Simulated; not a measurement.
Reactions of C3H7BO, SMILES `BC1(O)CC1`.

Gas-phase electronic energies from the program, PBE0-D4/def2-TZVP geometries. CCSD(T)/CBS adds triple-zeta CCSD(T) − MP2 to the extrapolated MP2 energy (def2 sets, frozen cores). DFT in def2-TZVPP. For Br, Ga, Ge outer-core shells are correlated without core-valence functions, which leaves a few kJ/mol of doubt a bond. Scalar relativity is left out up to krypton. One conformer a species, not always the lowest.

| reaction | HF/CBS(def2) (kJ/mol) | ωB97X-V (kJ/mol) |
| --- | --- | --- |
| `BC1(O)CC1` + `NB(O)Cl` → `BOB(N)Cl` + `OC1CC1` | -139 | -96 |
| `BC1(O)CC1` + `S[CH2][GeH3]` → `BS[CH2][GeH3]` + `OC1CC1` | -103 | -83 |
| `BC1(O)CC1` + `OC[SiH2]Br` → `BOC[SiH2]Br` + `OC1CC1` | -162 | -124 |
| `BC1(O)CC1` + `C[SiH2][SiH2]S` → `BS[SiH2][SiH2]C` + `OC1CC1` | -92 | -69 |
| `BC1(O)CC1` + `C[Si](N)(O)F` → `BN[Si](C)(O)F` + `OC1CC1` | -144 | -113 |
| `BC1(O)CC1` + `[NH2][GaH2]` → `B[NH][GaH2]` + `OC1CC1` | -146 | -109 |

(1) Give the CCSD(T)/CBS values in the same order. (Estimate.)

Largest T1 diagnostic: 0.014, for `[NH2][GaH2]`.

## Answers

(1) Computed: -91, -79, -118, -66, -107, -103 kJ/mol.

Wall-clock times of runs on species here: CCSD(T)/def2-TZVPP single point (14 runs), 2.7 s to 4.2 min each. They ran on 2 to 4 threads of various AMD EPYC, Arm Neoverse and Intel Xeon processors (where recorded), plus one NVIDIA H100 GPU for one of the runs. Some shared hosts and GPUs; development build.
